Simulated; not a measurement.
Reactions of C2H10Si3 (`C=C([SiH3])[SiH2][SiH3]`).

Gas-phase electronic energies from the program, PBE0-D4/def2-TZVP geometries. CBS: MP2 limit from def2 TZ/QZ plus the TZ coupled-cluster correction, frozen cores. This one scheme is used for every species. Double bonds are as drawn, so ΔE can hold a change between cis and trans. Functionals use def2-TZVPP. Each species was taken in one conformer, which may not be the lowest.

```tsv
reaction	B2PLYP (eV)	r2SCAN-D4 (eV)	ωB97M-V (eV)	CCSD(T)/CBS(def2) (eV)
`C=C([SiH3])[SiH2][SiH3]` + `[CH3][Al]([F])[SH]` → `[CH3][Al]([F])[S][SiH3]` + `C=C[SiH2][SiH3]`	-0.58	-0.60	-0.57	-0.58
`C=C([SiH3])[SiH2][SiH3]` + `C/C=C\F` → `C/C=C(\F)[SiH3]` + `C=C[SiH2][SiH3]`	0.05	0.06	0.08	0.09
`C=C([SiH3])[SiH2][SiH3]` + `B1C[SiH2]1` → `C=C([SiH3])[SiH3]` + `[SiH3][SiH]1BC1`	-0.11	-0.10	-0.09	-0.10
`C=C([SiH3])[SiH2][SiH3]` + `CCCO` → `CCCO[SiH3]` + `C=C[SiH2][SiH3]`	-0.93	-0.86	-0.86	-0.86
`C=C([SiH3])[SiH2][SiH3]` + NH₃ → `C=C(N)[SiH2][SiH3]` + SiH₄	0.46	0.43	0.48	0.57
```

Largest T1 diagnostic: 0.014, for `[SiH3][SiH]1BC1`.

Wall-clock times of runs on species here: PBE0-D4/def2-TZVP vibrational analysis (9 runs), 7.5 s to 3.7 min each. They ran on 2 to 4 threads of AMD EPYC 7R13 or Arm Neoverse V2 (where recorded). Some shared hosts; development build.
